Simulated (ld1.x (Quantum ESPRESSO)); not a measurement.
**Pseudopotential generation for Ra (Z = 88): PAW, PBEsol, scalar-relativistic.**

Ra, PAW, made with ld1.x (Quantum ESPRESSO) 7.5 (PBEsol, scalar-relativistic). Core [Xe] 4f14 5d10 6s2, reference 6p6 6d0 7s0 7p0 (charge +2). Waves: 7s (bound, empty): rcut 2.85, rcutus 3.65 bohr; 7s channel at 0.5 Ry: rcut 2.85, rcutus 3.65 bohr; 6p (bound): rcut 2.65, rcutus 3.35 bohr; 7p (bound, empty): rcut 2.65, rcutus 3.35 bohr; 6d (bound, empty): rcut 2.00, rcutus 2.55 bohr; 6d channel at -0.1 Ry: rcut 2.00, rcutus 2.55 bohr. Local part: all-electron potential smoothed inside 2.15 bohr (lloc = -1). Core correction: Bessel-smoothed model core inside 1.90 bohr. Augmentation charge: BESSEL, radius 1.75 bohr.

Poles of the logarithmic derivatives, all-electron (AE) and pseudo (PS). s: poles at -3.5, 0.1, 4.5 (AE) and 0.1, 4.9 (PS) Ry. p: poles at -2.0, 1.1 (AE) and -2.0, 1.0 (PS) Ry. d: poles at -0.5, 2.8 (AE) and -0.5, 2.8 (PS) Ry. Test radius 3.97 bohr.

- Configuration tests: test run stopped at test 1 of 7 (negative rho)
- Lowest eigenvalue of the overlap operator: -0.09 (p channel); it is negative, so in a basis up to 400 Ry S is not positive definite and the file is unfit for use

The ghost test of this file was not conclusive. Its overlap operator is not positive definite in a basis up to 400 Ry (lowest eigenvalue s -0.05, p -0.09), so the file is unfit for use: the generalised eigenproblem breaks down once the basis is large enough, and its test numbers describe a broken file.

Timing: the calculation behind this took 1 s of wall time on one thread (processor not recorded).
